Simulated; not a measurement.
Q: Charge is removed step by step from the 2s1/2 level of Mg+, starting from [Ne] 3s1. Method: Dirac Kohn-Sham, PBE, spin-unpolarised, spherical densities, point nucleus; computed with a radial shooting solver on a logarithmic mesh with Libxc functionals. At the starting occupation the eigenvalue is -88.910 eV. Estimate the energy to remove one whole electron from this level, the eigenvalue at the end, and how far E(n) bends from a straight line.

A: Delta-SCF 101.93 eV; final eigenvalue -115.36 eV; the deviation from the straight line is -3.309 eV at 0.5 electron removed, the largest on the grid computed. Slater's transition state (half an electron removed) gives 101.82 eV. Integrating minus the eigenvalue over the occupation (Janak's theorem) gives 101.93 eV. The mean slope of the eigenvalue, de/dn, is 26.5 eV per electron.

Time and hardware: 9 timed runs behind this needed 0.08 s of wall time each, on one thread of Arm Neoverse N1. The hosts were shared with other jobs.
